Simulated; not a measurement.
Mulliken charges of C3ClGeN3, SMILES `N#[C][Ge]([Cl])([C]#N)[C]#N` from PBE/def2-TZVPP (PBE0-D4/def2-TZVP geometry).

```
atom   x (Å)   y (Å)   z (Å)  charge (e)
  N1   2.584   0.046   1.427       0.082
  C2   1.648   0.039   0.759      -0.186
 Ge3   0.112   0.030  -0.359       0.473
 Cl4   0.686   0.241  -2.371      -0.161
  C5  -1.027   1.464   0.145      -0.186
  N6  -1.716   2.337   0.440       0.082
  C7  -0.817  -1.610  -0.117      -0.186
  N8  -1.378  -2.605   0.019       0.082
```

Task: By hand: the dipole of these point charges (1 e Å = 4.8032 D).

Result: Σ q r = (-0.063, -0.023, 0.220) e Å, of length 0.230 e Å = 1.10 D.

Task: How does the dipole of the full density compare? (An estimate is asked.)

Result: The calculation gave: (0.120, 0.044, -0.421) e Å, 2.11 D; the point charges give 0.52 times that, at 180° from its direction, so they point the opposite way.

Point charges leave out the atoms' own dipoles, such as those of lone pairs, and Mulliken's split depends on the basis, so the two needn't agree.

Wall times of runs on this molecule (8 atoms): PBE0-D4/def2-TZVPP single point, 5.5 s; PBE0-D4/def2-TZVP relaxation, 47 s; PBE0-D4/def2-TZVP vibrational analysis, 3.9 min. They ran on 4 threads of Arm Neoverse V2. The hosts were shared, so the times are rough. The program was a development build.
